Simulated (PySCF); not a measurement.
## Radial density of Ac⁶³⁺ (actinium, charge +63)

UHF, [Ar] 3d8, high-spin 3F determinant. Computed with PySCF 2.14 in an even-tempered Gaussian basis (17 s from 18 bohr⁻², ratio 2.5; 13 p from 24 bohr⁻², ratio 2.5; 7 d from 24 bohr⁻², ratio 2.5; 4 f from 94 bohr⁻², ratio 2.7; 3 g from 140 bohr⁻², ratio 2.7), with the spin-free X2C one-electron Hamiltonian (Gaussian nucleus).

```csv
r (bohr),4πr²ρ (e/bohr),4πr²(ρα − ρβ)
0.0127,120.4,0.0094
0.0213,112.1,0.1317
0.0359,157.7,1.1758
0.0604,139.8,6.3210
0.102,118.2,15.1905
0.171,94.22,9.7444
0.287,6.966,0.6855
0.483,0.02198,0.0026
```

Densities and radii are taken from the X2C orbitals without a picture-change correction, which distorts them close to the nucleus.

Spin-orbit coupling is strong in this species (close to jj coupling), so the high-spin LS determinant is a model state, not a physical level.
